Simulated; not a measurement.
Reactions of CH7FO2Si2, SMILES `C[SiH](F)O[SiH2]O`.

Program: an electronic-structure code. Geometries: PBE0-D4/def2-TZVP. ΔE: electronic, gas phase. CCSD(T)/CBS adds triple-zeta CCSD(T) − MP2 to the extrapolated MP2 energy (def2 sets, frozen cores). This one scheme is used for every species, atoms too. DFT in def2-TZVPP. Open shells (•) are unrestricted, without spin–orbit coupling. Spin–orbit coupling would lower the free atoms: a little for C, F, O, Si. One conformer a species, not always the lowest.

| reaction | ωB97X-V (eV) | PBE0-D4 (eV) | ωB97M-V (eV) | r2SCAN-D4 (eV) | CCSD(T)/CBS(def2) (eV) |
| --- | --- | --- | --- | --- | --- |
| `C[SiH](F)O[SiH2]O` → C• + F• + 7 H• + 2 O• + 2 Si• | 52.70 | 51.90 | 52.68 | 52.57 | 52.82 |
| `C[SiH](F)O[SiH2]O` + `N[SiH2][SiH3]` → `O[SiH2]N[SiH2][SiH3]` + `C[SiH](O)F` | 0.56 | 0.50 | 0.54 | 0.55 | 0.54 |
| `C[SiH](F)O[SiH2]O` + H–F → fluoromethane + `O[SiH2]O[SiH2]F` | 1.06 | 1.16 | 1.13 | 1.14 | 1.19 |
| `C[SiH](F)O[SiH2]O` + `BBO` → `BBO[SiH](C)F` + `O[SiH2]O` | 0.27 | 0.27 | 0.27 | 0.27 | 0.25 |
| `C[SiH](F)O[SiH2]O` + ethanol → `CCO[SiH](C)F` + `O[SiH2]O` | 0.18 | 0.18 | 0.18 | 0.18 | 0.18 |
| `C[SiH](F)O[SiH2]O` + H₂S → `C[SiH](F)S` + `O[SiH2]O` | 0.69 | 0.60 | 0.69 | 0.66 | 0.70 |
| `C[SiH](F)O[SiH2]O` + `OC=S` → `O[SiH2]OC=S` + `C[SiH](O)F` | 0.31 | 0.31 | 0.31 | 0.32 | 0.30 |
| `C[SiH](F)O[SiH2]O` + H–F → `C[SiH](F)F` + `O[SiH2]O` | -0.27 | -0.23 | -0.27 | -0.29 | -0.22 |
| `C[SiH](F)O[SiH2]O` → `[CH2]` (triplet) + `O[SiH2]O[SiH2]F` | 5.22 | 5.11 | 5.17 | 4.93 | 5.10 |
| `C[SiH](F)O[SiH2]O` → `C[Si]F` + `O[SiH2]O` | 3.51 | 3.44 | 3.35 | 3.59 | 3.44 |

Largest T1 diagnostic: 0.018, for `OC=S`.

Wall times of runs on species here (2 to 15 atoms): PBE0-D4/def2-TZVPP single point (19 runs), 0.15 to 7.5 s each on 2 to 4 threads, plus one NVIDIA H100 GPU for 3 of the runs; PBE0-D4/def2-TZVP vibrational analysis (15 runs), 1.2 s to 3.7 min each on 2 to 4 threads. They ran on various AMD EPYC, Arm Neoverse and Intel Xeon processors (where recorded). Some hosts and some GPUs were shared, so the times are rough. The program was a development build.
